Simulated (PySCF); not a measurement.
Compound: C₆H₄ClNO₂.
Numbering: `[O:1]=[N+:2]([O-:3])[c:4]1[cH:5][cH:6][c:7]([Cl:8])[cH:9][cH:10]1` (hydrogens: H11 on C5; H12 on C6; H13 on C9; H14 on C10)

Level: wB97X-D/pcSseg-2 in PySCF, non-relativistic, on one gas-phase PBE0-D3(BJ)/def2-TZVP geometry that isn't relaxed in the solvent. The solvent is an IEF-PCM continuum (cavity from Bondi-type radii × 1.2). Specific hydrogen bonds and non-electrostatic terms are outside this model.

Gas phase at wB97X-D/pcSseg-2: HOMO -9.73 eV, LUMO -1.01 eV, dipole 3.13 D.

**Question.** What does the continuum do to the energy, the frontier levels and the dipole at wB97X-D/pcSseg-2 in chloroform?

**Answer.** 
```json
{"solvent": "chloroform", "ε": "4.711", "E(solvent) − E(gas) (kcal/mol)": "-4.40", "polarisation term (kcal/mol)": "-4.87", "distortion of the solute (kcal/mol)": "0.47", "HOMO (eV)": "-9.52", "LUMO (eV)": "-0.97", "dipole (D)": "3.69"}
```

The polarisation term is half the interaction of the solute with the surface charges that it induces; the rest is the cost of distorting the solute's density. The sum is the electrostatic part of solvation alone.

**Question.** Which radius a makes the point-dipole formula ΔE = −[(ε − 1)/(2ε + 1)]·μ²/a³ give the value in chloroform, with the gas-phase dipole?

**Answer.** μ = 1.233 au and |ΔE| = 0.00700 Eh give a = 2.25 Å; the farthest nucleus lies 3.56 Å from the centroid of the nuclei, so such a sphere wouldn't even hold the nuclei. The formula assumes a rigid point dipole at the centre of a sphere.

On an AMD EPYC with 2 threads, shared host with 64 logical CPUs at a one-minute load of 62, this took 3.3 min wall, 6.9 min CPU and 3.5 GiB of memory at its peak. This is the whole shielding run at wB97X-D/pcSseg-2 in chloroform, SCF included.

The values belong to the conformer `[O:1]=[N+:2]([O-:3])[c:4]1[cH:5][cH:6][c:7]([Cl:8])[cH:9][cH:10]1`: O1–N2–C4–C5 0°.

The pairwise dispersion term of wB97X-D wasn't added to the energies; at a given geometry it leaves orbitals and properties as they are.
